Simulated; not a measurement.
Reaction (redistribution): `[SiH3][B]1[O][GeH2]1` + `COB(N)N` → `NB(N)O[SiH3]` + `C[B]1[O][GeH2]1`

Calculated with an electronic-structure code (gas phase, PBE0-D4/def2-TZVP geometries, no zero-point term in ΔE). CCSD(T)/CBS adds triple-zeta CCSD(T) − MP2 to the extrapolated MP2 energy (def2 sets, frozen cores). DFT in def2-TZVPP. B3LYP here is the variant with VWN-RPA as its local correlation; programs differ in this. For Ge outer-core shells are correlated without core-valence functions, which leaves a few kJ/mol of doubt a bond. Scalar relativity is left out up to krypton. One conformer a species, not always the lowest.

`[SiH3][B]1[O][GeH2]1`:

Cartesian coordinates in Å:
```
Si 1.520 0.068 1.066
B -0.291 0.073 0.203
O -1.553 0.244 0.405
Ge -1.330 -0.187 -1.543
H 2.115 -1.279 0.866
H 2.362 1.074 0.367
H 1.465 0.382 2.518
H -2.269 -1.401 -1.686
H -2.020 1.028 -2.195
```

`COB(N)N`:

Cartesian coordinates in Å:
```
C -0.038 -0.490 -1.749
O -0.004 -0.956 -0.430
B 0.016 -0.073 0.632
N 0.004 1.333 0.436
N 0.048 -0.654 1.924
H -0.051 -1.354 -2.415
H -0.936 0.108 -1.949
H 0.846 0.114 -1.993
H 0.017 1.990 1.193
H -0.021 1.764 -0.468
H 0.054 -1.650 2.042
H 0.065 -0.133 2.779
```

`NB(N)O[SiH3]`:

```xyz
12

N    -1.566    0.030    0.078
B    -0.301    0.060    0.717
N    -0.159    0.286    2.105
O     0.863   -0.130   -0.011
Si    1.264   -0.209   -1.588
H    -1.676   -0.200   -0.892
H    -2.434    0.138    0.569
H     0.747    0.322    2.534
H    -0.925    0.419    2.738
H     0.106   -0.642   -2.423
H     2.362   -1.194   -1.748
H     1.720    1.118   -2.078
```

`C[B]1[O][GeH2]1`:

Z-matrix (Å, degrees):
```
C
B 1 1.545
H 1 1.093 2 110.2
H 1 1.093 2 111.5 3 121.2
H 1 1.093 2 110.2 3 -117.5
O 2 1.299 1 141.3 3 -121.2
Ge 2 2.033 1 149.5 3 58.8
H 7 1.541 2 120.8 1 110.1
H 7 1.541 2 120.8 1 -110.0
```

| level | ΔE (kcal/mol) | difference from CCSD(T)/CBS |
| --- | --- | --- |
| PBE-D4 | -44.5 | 5.1 |
| r2SCAN-D4 | -49.0 | 0.6 |
| PBE0-D4 | -47.0 | 2.6 |
| B3LYP-D4 | -48.5 | 1.1 |
| ωB97X-V | -48.4 | 1.2 |
| ωB97M-V | -50.1 | -0.5 |
| B2PLYP | -49.8 | -0.2 |
| PBE | -44.4 | 5.2 |
| r2SCAN | -48.9 | 0.7 |
| PBE0 | -46.9 | 2.7 |
| B3LYP | -48.3 | 1.3 |
| HF/def2-TZVPP | -53.0 | -3.4 |
| MP2/def2-TZVPP | -51.9 | -2.3 |
| SCS-MP2/def2-TZVPP | -51.0 | -1.4 |
| CCSD/def2-TZVPP | -49.7 | -0.1 |
| CCSD(T)/def2-TZVPP | -48.8 | 0.8 |
| HF/def2-QZVPP | -53.4 | -3.8 |
| MP2/def2-QZVPP | -52.5 | -2.9 |
| SCS-MP2/def2-QZVPP | -51.6 | -2.0 |
| HF/CBS(def2) | -53.4 | -3.8 |
| MP2/CBS(def2) | -52.6 | -3.0 |
| CCSD/CBS(def2) | -50.4 | -0.8 |
| CCSD(T)/CBS | -49.6 | 0 |

Largest T1 diagnostic among the species: 0.016.

From PBE to PBE0 (25 % exact exchange), in def2-TZVPP and without D4, ΔE moves by −2.5 kcal/mol. In def2-TZVPP, CCSD(T) changes the Hartree–Fock value by +4.2 kcal/mol (the triples alone add +0.9 kcal/mol) and MP2 changes it by +1.1 kcal/mol.

CCSD(T)/CBS has its own doubt, a few kJ/mol and more with outer-core shells, so smaller differences from it don't rank the levels.

Wall times of runs on species here (9 to 12 atoms): PBE-D4/def2-TZVPP single point (4 runs), 1.9 to 3.2 s each; B3LYP-D4/def2-TZVPP single point (4 runs), 3 to 5.5 s each; wB97X-V/def2-TZVPP single point (4 runs), 6 to 9.5 s each; wB97M-V/def2-TZVPP single point (4 runs), 8.5 to 15 s each; PBE0-D4/def2-TZVP relaxation (4 runs), 20 to 64 s each; PBE0-D4/def2-TZVP vibrational analysis (3 runs), 1.8 to 2.5 min each. They ran on 2 to 4 threads of Arm Neoverse V1 or Arm Neoverse V2. The hosts were shared, and the program was a development build.
